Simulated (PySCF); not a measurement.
Positional isomers: styrene silyl+vinyl. All species are isolated molecules in the gas phase. One relaxed conformer stands for each flexible species; it need not be the lowest. Strings in code marks are SMILES.

The four lowest singlet excitations (Tamm–Dancoff). All values below come from B3LYP-D3(BJ)/def2-TZVP // B3LYP-D3(BJ)/def2-SVP in PySCF 2.14.0. B3LYP has the VWN-RPA correlation part, as in Gaussian. Excitations are Tamm–Dancoff values on a coarser integration grid. The basis has no diffuse functions, so Rydberg states are missing or too high.

```
state  energy (eV)  wavelength (nm)  oscillator strength
-----  -----------  ---------------  -------------------
S1            4.48              277                0.978
S2            4.58              271                0.008
S3            5.18              239                0.004
S4            5.23              237                0.042
```

### Question
Which member gives these states?
(A) `C=C/C([SiH3])=C/c1ccccc1` (C–C–C–Si torsion -10°, C–C–C–C torsion -148°)
(B) `C=C/C=C(/[SiH3])c1ccccc1` (C–C–C–C torsion -180°, Si–C–C–C torsion -89°)
(C) `C=C/C=C/c1cccc([SiH3])c1` (C–C–C–C torsion -180°, C–C–C–C torsion 1°)
(D) `C=CC(=C)c1cccc([SiH3])c1` (C–C–C–C torsion 171°, C–C–C–C torsion 126°)

### Answer
A, `C=C/C([SiH3])=C/c1ccccc1` (C–C–C–Si torsion -10°, C–C–C–C torsion -148°)
